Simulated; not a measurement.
Worked example: the enthalpy of CH3I + C4H11N → CH5N + C4H9I

Species: CH3I (methyl iodide) `CI`, singlet; C4H11N (tert-butylamine) `CC(C)(C)N`, singlet; CH5N `CN`, singlet; C4H9I `CC(C)(C)I`, singlet. The partners trade I for NH2; both sit on C, so the bond types are kept.

Shapes, held fixed at every level: PBE0-D4/def2-TZVP. Flexible molecules stand in one conformer, not always the lowest. Programs: an electronic-structure code. The zero-point and thermal terms to 298 K, harmonic and unscaled (PBE0-D4/def2-TZVP), stand in the table.

At BHLYP-D4/def2-TZVPP; 1 Eh = 2625.50 kJ/mol:

| species | energy (Eh) | H(298 K) − E (kJ/mol) | tabulated ΔfH (kJ/mol) |
| --- | --- | --- | --- |
| CH3I | -337.561282 | 107.0 | +15.0 |
| C4H11N | -213.762272 | 410.4 | -121.0 |
| CH5N | -95.837817 | 180.0 | -20.9 |
| C4H9I | -455.482661 | 339.4 | -72.1 |

Problem. Work out the reaction enthalpy at 298 K from the calculation and from the table of heats.

Solution. 
1. Electronic: (-95.837817) + (-455.482661) − [(-337.561282) + (-213.762272)] = 0.003076 Eh = +8.1 kJ/mol.
2. Zero-point and thermal: (180.0) + (339.4) − [(107.0) + (410.4)] = +2.0 kJ/mol.
3. Computed ΔH = +10.1 kJ/mol.
4. From the heats of formation (Active Thermochemical Tables, CRC Handbook of Chemistry and Physics): (-20.9) + (-72.1) − [(15.0) + (-121.0)] = +13.0 kJ/mol.
5. Computed less tabulated: -2.9 kJ/mol. Tabulated heats carry uncertainties of their own.

For atoms past krypton def2 sets carry core potentials with scalar relativity.

Time and hardware: 8 timed runs behind this (inputs of 5 to 16 atoms) took 0.7 s to 5.1 min of wall time each (median 11 s), on 2 to 4 threads of AMD EPYC 7R13 or Arm Neoverse V1 (where recorded), plus one NVIDIA H100 GPU for 2 of the runs. Some hosts and some GPUs were shared, so the times are rough. The program was a development build.
